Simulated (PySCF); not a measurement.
Al(H)2(Cl)(HOMe) (CH6AlClO), SMILES CO.[AlH2][Cl] (of its parts, which are bonded in the computed structure), neutral, multiplicity 1.

Coordinates come from a r2SCAN-D4/def2-SVP optimisation. The structure was generated by enumeration; whether it is a known compound was not checked.

All values below come from PySCF 2.14.0 with IEF-PCM-PBE0/def2-SVP.

The values are the electrostatic part of the solvation free energy, E(continuum) − E(gas) at the gas-phase geometry, in a cavity of scaled van der Waals radii (PySCF's table); cavitation and dispersion terms are not included. A continuum can't describe solvent molecules that bind to the metal. In vacuum the orbital gap is 7.46 eV. The dipole moment in vacuum is 5.99 D.

```csv
solvent,ε,ΔG(elec) (kcal/mol),dipole (D),gap (eV)
water,78.36,-12.2,7.04,8.43
2-propanol,19.26,-11.5,6.98,8.39
chlorobenzene,5.70,-9.5,6.80,8.28
```
